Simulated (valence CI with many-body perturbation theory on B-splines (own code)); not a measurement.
# Fr38+: magnetic and hyperfine properties of the levels

Computed by valence CI with perturbative core correlation (CI+MBPT): three valence electrons over a frozen Dirac-Fock core [Kr] 4d10, radial functions for each j: 7 s, 7 p, 7 d, 7 f, 4 g, 2 h, with the one-electron correlation potential Σ1 (screened to all orders), the two-electron term Σ2, the three-electron term Σ3, Breit, model QED; selected single and double excitations, second order for the rest, scaled by the run's own slope (own B-spline code, finite nucleus).

No measured spectrum was set against this ion. As an estimate, large intervals hold to a few tenths of a per cent, small ones and those within an open d or f shell to about a per cent. Excitations out of the core, of the other parity, are not computed and may begin above about 220 eV (a cautious bound); beyond it only levels of the ground parity were kept, without lifetimes.

A/g_I is the dipole constant over the nuclear g factor μ/I (μ in nuclear magnetons, uniformly magnetised nucleus), B/Q the quadrupole constant per barn. Both hold the static response of the core; the bare values leave it out. Large factors of s and p1/2 electrons are usually good to 5 to 10 %; those of open d and f shells near neutrality can be off by tens of per cent, and small factors of p3/2, d and f electrons come from cancelling terms and can be off by a factor of two or in sign, in half-filled shells by more. B is blank for J = 1/2, where it vanishes, and for nearly pure S terms. Energies count from the lowest level.

Levels are named by their leading jj configuration (3d3/2^4 stands for four electrons in 3d with j = 3/2), which in mixed levels can hold well under half, so a name can repeat and another be missing. Letters in brackets count levels of one name in rising energy.

| Level | E (cm⁻¹) | g | A/g_I (MHz) | A/g_I bare | B/Q (MHz/b) | B/Q bare |
| --- | --- | --- | --- | --- | --- | --- |
| (4f5/2^3) J=9/2 | 0 | 0.792 | 9760 | 9480 | 1830 | 1690 |
| (4f5/2^3) J=3/2 | 51177 | 0.752 | 10100 | 9690 | -946 | -867 |
| (4f5/2^2 4f7/2) J=11/2 [a] | 70142 | 0.973 | 7230 | 7320 | 3460 | 3130 |
| (4f5/2^3) J=5/2 | 81365 | 0.781 | 9650 | 9320 | 1820 | 1670 |
| (4f5/2^2 4f7/2) J=9/2 [a] | 99734 | 1.001 | 7210 | 7390 | -3520 | -3230 |
| (4f5/2^2 4f7/2) J=13/2 | 109930 | 1.039 | 6650 | 6920 | 8220 | 7450 |
| (4f5/2^2 4f7/2) J=5/2 [a] | 116950 | 0.958 | 7100 | 7130 | -6850 | -6280 |
| (4f5/2^2 4f7/2) J=3/2 [a] | 118550 | 1.357 | 2480 | 3410 | -3090 | -2880 |
| (4f5/2^2 4f7/2) J=7/2 [a] | 119860 | 1.008 | 7010 | 7200 | -7450 | -6830 |
| (4f5/2^2 4f7/2) J=15/2 | 135700 | 1.070 | 6480 | 6830 | 14200 | 12900 |
| (4f5/2^2 4f7/2) J=7/2 [b] | 139890 | 1.057 | 5830 | 6060 | 3980 | 3590 |
| (4f5/2^2 4f7/2) J=1/2 | 158900 | 0.282 | 20100 | 19100 |  |  |
| (4f5/2^2 4f7/2) J=11/2 [b] | 159160 | 1.067 | 6130 | 6430 | 4940 | 4390 |
| (4f5/2^2 4f7/2) J=3/2 [b] | 159910 | 1.075 | 6450 | 6810 | 2180 | 2040 |
| (4f5/2^2 4f7/2) J=5/2 [b] | 161460 | 1.132 | 5670 | 6150 | 6230 | 5730 |
| (4f5/2^2 4f7/2) J=9/2 [b] | 167330 | 1.132 | 5220 | 5650 | 4560 | 4090 |
| (4f5/2 4f7/2^2) J=13/2 [a] | 169270 | 1.006 | 6350 | 6460 | 9820 | 8940 |
| (4f5/2 4f7/2^2) J=9/2 [a] | 192010 | 1.073 | 6090 | 6410 | -4130 | -3740 |
| (4f5/2 4f7/2^2) J=15/2 | 195910 | 1.063 | 5890 | 6150 | 14500 | 13100 |
| (4f5/2 4f7/2^2) J=7/2 [a] | 196690 | 1.054 | 5650 | 5860 | -6790 | -6200 |
| (4f5/2 4f7/2^2) J=11/2 [a] | 200960 | 1.063 | 5590 | 5830 | 2990 | 2660 |
| (4f5/2 4f7/2^2) J=3/2 [a] | 207530 | 1.234 | 2500 | 3010 | -1080 | -955 |
| (4f5/2 4f7/2^2) J=5/2 [a] | 221100 | 1.180 | 4210 | 4710 | -7440 | -6800 |
| (4f5/2 4f7/2^2) J=9/2 [b] | 228370 | 1.044 | 5620 | 5790 | 5930 | 5410 |
| (4f5/2 4f7/2^2) J=11/2 [b] | 232590 | 1.115 | 5500 | 5900 | 1790 | 1600 |
| (4f5/2 4f7/2^2) J=7/2 [b] | 232760 | 1.345 | 2670 | 3580 | 12200 | 11100 |
| (4f5/2 4f7/2^2) J=1/2 | 235090 | 0.370 | 16600 | 15600 |  |  |
| (4f5/2 4f7/2^2) J=13/2 [b] | 242110 | 1.057 | 6150 | 6420 | 9010 | 8250 |
| (4f5/2 4f7/2^2) J=17/2 | 248270 | 1.054 | 6040 | 6300 | 24400 | 22300 |
| (4f5/2 4f7/2^2) J=3/2 [b] | 248760 | 1.010 | 6800 | 6960 | 6310 | 5720 |
| (4f5/2 4f7/2^2) J=5/2 [b] | 260920 | 1.002 | 7480 | 7700 | -348 | -277 |
| (4f7/2^3) J=15/2 | 273060 | 1.060 | 5260 | 5450 | 13800 | 12600 |
| (4f7/2^3) J=9/2 | 276840 | 1.123 | 4920 | 5290 | -2990 | -2720 |
| (4f5/2^2 4f7/2) J=7/2 [c] | 297240 | 1.028 | 4780 | 4820 | 18600 | 17000 |
| (4f5/2 4f7/2^2) J=7/2 [c] | 303230 | 1.081 | 6310 | 6680 | 3700 | 3370 |
| (4f5/2 4f7/2^2) J=9/2 [c] | 308710 | 1.072 | 5900 | 6200 | 3670 | 3400 |
| (4f7/2^3) J=3/2 | 309600 | 1.076 | 5050 | 5270 | -7690 | -6970 |
| (4f7/2^3) J=11/2 | 310830 | 1.100 | 4990 | 5290 | 2800 | 2570 |
| (4f7/2^3) J=5/2 | 330060 | 1.122 | 5610 | 6050 | 11300 | 10300 |
| (4f5/2 4f7/2^2) J=5/2 [c] | 411520 | 0.875 | 8190 | 8050 | 17000 | 15500 |

Run time: the run behind this needed 60 s on one thread of Intel Xeon at 2.3 GHz. The host was shared with other jobs.
